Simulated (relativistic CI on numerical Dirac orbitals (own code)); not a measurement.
**Radial parameters of Fr69+**

These numbers are calculated, not measured: Dirac-Coulomb-Breit CI, separate exchange-only KLI orbitals for each configuration, a model potential for QED, unscaled Slater integrals (own radial code, finite nucleus).

Slater integrals F^k, G^k are unscaled and averaged over j, outside the closed core [Ne]; ζ comes from projecting the Hamiltonian with its Breit term on Σ l·s of the shell.

- 3s²3p⁵3d: ζ(3p) = 4.1035e+06, F^2(3p,3d) = 652100, G^1(3p,3d) = 680380, G^3(3p,3d) = 457690, ζ(3d) = 534740 cm⁻¹; <r>(3p) = 0.1503, <r^2>(3p) = 0.02628, <r>(3d) = 0.1348, <r^2>(3d) = 0.02097 (bohr units).
- 3s3p⁶3d: G^2(3s,3d) = 538700, ζ(3d) = 536670 cm⁻¹; <r>(3s) = 0.1507, <r^2>(3s) = 0.02605, <r>(3d) = 0.1348, <r^2>(3d) = 0.02099 (bohr units).
- 3s²3p⁵4s: ζ(3p) = 4.1331e+06, G^1(3p,4s) = 90443 cm⁻¹; <r>(3p) = 0.1498, <r^2>(3p) = 0.0261, <r>(4s) = 0.2845, <r^2>(4s) = 0.09143 (bohr units).

Averages of the first 10 configurations, taken without configuration mixing, which lowers the lowest level and can move excited configurations by several eV; other configurations of the list can lie among them:

```
Configuration  Parity  States  Average energy above the lowest level (eV)
       3s²3p⁶    even       1                                         0.6
     3s²3p⁵3d     odd      60                                       670.0
      3s3p⁶3d    even      20                                      1462.3
     3s²3p⁵4s     odd      12                                      3746.8
     3s²3p⁵4p    even      36                                      4053.7
     3s²3p⁵4d     odd      60                                      4330.1
     3s²3p⁵4f    even      84                                      4488.1
      3s3p⁶4s    even       4                                      4543.0
       3p⁶3d²    even      45                                      2938.6
       3p⁵3d³     odd     720                                      3604.8
```

The calculation behind this took 2.5 s (wall time) on one thread of Arm Neoverse N1. The host was shared with other jobs, which can slow a run.
